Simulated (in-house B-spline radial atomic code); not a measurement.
Inner levels of dubnium as electrons are removed. A shift is the extra binding of the orbital against the neutral atom ([Rn] 5f14 6d3/2(3) 7s2). The density at the nucleus is averaged over the nuclear charge. Computed with a radial B-spline atomic code at the basis-set limit: Dirac-Hartree-Fock, jj configuration that fills j = l - 1/2 first, finite nuclei.

For ions that NIST doesn't list, the configuration is carried over from the isoelectronic series.

A number in brackets counts the electrons of a j subshell.

```csv
ion,configuration,shift of 4d3/2 (eV),shift of 5p3/2 (eV),shift of 4f7/2 (eV),radius of 4d3/2 (bohr),radius of 5p3/2 (bohr),radius of 4f7/2 (bohr),Σ<r²> (bohr²),change of density at nucleus (bohr⁻³)
Db10+,[Rn] 5f5/2(6) 5f7/2(3),181.15,173.63,179.97,0.28527,0.60619,0.28269,30.009,2218.2
Db11+,[Rn] 5f5/2(6) 5f7/2(2),209.86,200.07,208.36,0.2852,0.6044,0.2826,28.556,2897.3
Db12+,[Rn] 5f5/2(6) 5f7/2(1),239.56,227.25,237.73,0.28513,0.60252,0.2825,27.2,3610.9
Db13+,[Rn] 5f5/2(6),270.21,255.12,268.05,0.28505,0.60055,0.28238,25.93,4358.6
Db14+,[Rn] 5f5/2(5),302.07,284.45,300.13,0.28494,0.59851,0.28219,24.75,5173.1
Db15+,[Rn] 5f5/2(4),334.82,314.43,333.13,0.28481,0.5964,0.28198,23.636,6020.9
Db16+,[Xe] 4f14 5d10 5f5/2(6) 5f7/2(2) 6s2 6p1/2(1),325.26,310.47,323.73,0.28502,0.60282,0.28231,19.571,4289.5
Db17+,[Xe] 4f14 5d10 5f5/2(6) 5f7/2(2) 6s2,351.4,335.54,349.95,0.28496,0.6018,0.28223,18.203,3577.9
Db18+,[Xe] 4f14 5d10 5f5/2(6) 5f7/2(1) 6s2,384.86,365.72,383.07,0.28486,0.59962,0.28207,17.285,4331.3
Db19+,[Xe] 4f14 5d10 5f5/2(6) 6s2,419.19,396.5,417.05,0.28475,0.59738,0.28189,16.414,5117.2
Db20+,[Xe] 4f14 5d10 5f5/2(5) 6s2,454.63,428.67,452.75,0.2846,0.59508,0.28165,15.601,5977.7
Db21+,[Xe] 4f14 5d10 5f5/2(4) 6s2,490.9,461.41,489.29,0.28444,0.59272,0.28139,14.825,6871.2
Db22+,[Xe] 4f14 5d10 5f5/2(3) 6s2,527.97,494.72,526.66,0.28426,0.59031,0.2811,14.083,7797.2
Db23+,[Xe] 4f14 5d10 5f5/2(2) 6s2,565.84,528.58,564.86,0.28407,0.58785,0.2808,13.373,8755.8
Db24+,[Xe] 4f14 5d10 5f5/2(1) 6s2,604.5,562.99,603.85,0.28387,0.58536,0.28047,12.693,9746.6
Db25+,[Xe] 4f14 5d10 5f5/2(1) 6s1,635.95,591.92,635.34,0.28376,0.5836,0.28031,11.7,1294.6
```

Timing: 17 timed runs behind this needed 0.87 to 2 s of wall time each (median 1.4 s), on one thread (processor not recorded).
